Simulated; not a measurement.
C₂H₉FSi₂ (`C[SiH2][SiH](C)F`) at its PBE0-D4/def2-TZVP geometry, where that method's forces vanish. Charge 0, multiplicity 1.

```xyz
14

C    -1.7299   -1.2171   -0.4969
Si   -1.1030    0.5354   -0.7598
Si    0.6396    1.0072    0.7396
C     2.0987   -0.1274    0.5091
F     1.1336    2.5256    0.5200
H    -2.5445   -1.4433   -1.1882
H    -2.1034   -1.3494    0.5210
H    -0.9332   -1.9456   -0.6642
H    -2.2121    1.5121   -0.5681
H    -0.5997    0.6908   -2.1553
H     0.1584    0.9157    2.1483
H     2.4875   -0.0708   -0.5101
H     1.8035   -1.1627    0.7036
H     2.9045    0.1294    1.2010
```

(1) What forces (eV/Å) does B3LYP-D4/def2-TZVPP give on these atoms? (Best estimate.)

Answers

(1) The program gave:
```
C1  -0.038 -0.096  0.008
Si2 -0.025  0.160 -0.107
Si3 -0.138 -0.128  0.141
C4   0.084 -0.066 -0.006
F5   0.064  0.197 -0.030
H6   0.034 -0.010  0.040
H7   0.015 -0.011 -0.051
H8  -0.049  0.021  0.013
H9   0.061 -0.059 -0.015
H10 -0.035 -0.011  0.080
H11  0.025  0.002 -0.071
H12 -0.005 -0.015  0.052
H13  0.032  0.043 -0.014
H14 -0.023 -0.027 -0.040
```

B3LYP here is the variant with VWN-RPA as its local correlation; programs differ in this.

Wall times of runs on this molecule (14 atoms): PBE0-D4/def2-TZVPP single point, 4.1 s; B3LYP-D4/def2-TZVPP single point, 6.5 s; PBE0-D4/def2-TZVP relaxation, 22 s. They ran on 4 threads of Arm Neoverse V2. The hosts were shared, so the times are rough. The program was a development build.
